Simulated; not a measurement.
The numbers below are computed, except where a source is named.
Problem. These are the eigenvalues of the occupied orbitals of an atom or ion with whole-number occupations (eV). Level of theory: scalar-relativistic Kohn-Sham, BLYP, spin-polarised, spherical densities, finite nucleus; Fermi nuclear charge, rms radius of each element as measured or else 0.836 A^(1/3) + 0.57 fm (a radial shooting solver on a logarithmic mesh with Libxc functionals).

1s up: -104321.5
1s down: -104321.5
2s up: -19330.33
2s down: -19329.96
2p up: -16327.32
2p down: -16327.00
3s up: -4936.756
3s down: -4936.596
3p up: -4092.616
3p down: -4092.440
3d up: -3307.606
3d down: -3307.322
4s up: -1351.694
4s down: -1351.336
4p up: -1075.086
4p down: -1074.751
4d up: -779.0750
4d down: -778.6843
4f up: -459.1490
4f down: -458.7067
5s up: -423.8689
5s down: -422.0633
5p up: -339.0821
5p down: -337.0126
5d up: -244.0751
5d down: -241.9108

Which element is it, and in what charge state? The configuration may be excited. Open shells, if any, are filled with parallel spins first.

Solution. Z = 88, radium, charge +12: Ra12+ in [Xe] 4f14 5d8. The list shows which subshells hold electrons but not how many an open one holds; the 1s level, -3833.7 hartree, gives Z - s = 87.6 by -(Z - s)^2/2, which with screening and relativity narrows Z to a few neighbours, and the depths of the outer levels then fix element, charge and occupations together.

The run behind this took 0.35 s of wall time on one thread (processor not recorded).
